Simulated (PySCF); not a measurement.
WCp(NCS)(CO)3, C9H5NO3SW (singlet state).
Geometry (PBE0-D3(BJ)/def2-SVP, Å), atoms numbered from 1 in this order:
```
atom  x, y, z in Å
W1    -0.2559    0.0145   -0.4070
C2    -1.1298    0.7251    1.6055
C3     0.2436    1.1162    1.6350
C4     1.0234   -0.0686    1.6472
C5     0.1630   -1.1929    1.6025
C6    -1.1793   -0.7058    1.5831
H7    -1.9860    1.3961    1.6525
H8     0.6243    2.1352    1.6749
H9     2.1111   -0.1059    1.6184
H10    0.4708   -2.2371    1.6121
H11   -2.0801   -1.3169    1.6092
N12    1.6907    0.0034   -1.1554
C13    2.7164   -0.0053   -1.7577
S14    4.1137   -0.0176   -2.5248
C15   -0.2909    1.6516   -1.5855
O16   -0.3053    2.6155   -2.2015
C17   -2.1525    0.0454   -1.0816
O18   -3.2259    0.0606   -1.4891
C19   -0.3262   -1.5792   -1.6447
O20   -0.3628   -2.5202   -2.2938
```

Computed with TDDFT B3LYP/def2-SVPD, vertical, gas phase, core orbitals frozen in the response, def2 core potentials past Kr in PySCF. Spin–orbit coupling is left out.

Transition dipole moments from the ground state, in atomic units and in the frame of the coordinates above (overall signs are arbitrary), for the states with f of 0.002 or more among the lowest 10:

```json
{"state": "S2", "E (eV)": "2.660", "μx": "-0.780", "μy": "0.006", "μz": "0.414"}
{"state": "S4", "E (eV)": "3.376", "μx": "0.442", "μy": "-0.002", "μz": "-0.288"}
{"state": "S5", "E (eV)": "3.462", "μx": "-0.002", "μy": "0.250", "μz": "0.006"}
{"state": "S6", "E (eV)": "3.641", "μx": "-0.004", "μy": "0.169", "μz": "0.004"}
{"state": "S8", "E (eV)": "3.993", "μx": "0.317", "μy": "-0.018", "μz": "0.332"}
{"state": "S10", "E (eV)": "4.203", "μx": "0.255", "μy": "0.005", "μz": "-0.143"}
```

Task: What oscillator strength does each state have?

Result: f = (2/3) ΔE |μ|² with ΔE in hartree (27.2114 eV).

```csv
state,|μ|² (au),|μ| (D),f
S2,0.780,2.24,0.051
S4,0.278,1.34,0.023
S5,0.062,0.64,0.005
S6,0.029,0.43,0.003
S8,0.211,1.17,0.021
S10,0.085,0.74,0.009
```

Task: What angle do the transition dipoles of S2 and S4 make?

Result: |cos θ| = |μa·μb| / (|μa| |μb|) = 1.00, so θ ≈ 5° (taken between 0 and 90°, since the signs are arbitrary).

Task: How is the summed strength of these states shared among x, y and z?

Result: (2/3) Σ ΔE μα² gives 0.072 for x, 0.008 for y and 0.031 for z, 0.111 in all.

Task: What peak molar absorption coefficient would the strongest computed level give as a lone Gaussian band 0.4 eV wide at half height?

Result: ε(max) = 2.175×10⁸ f / FWHM, with the width in cm⁻¹. S2: 2.175×10⁸ × 0.0508 / 3226 ≈ 3400 L mol⁻¹ cm⁻¹.

Time and hardware: the TDDFT B3LYP/def2-SVPD run behind this (20 atoms in its input) took 1.8 min of wall time on 2 threads of Intel Xeon 6975P-C, with a peak memory of 2.7 GiB. The host was shared with other jobs.
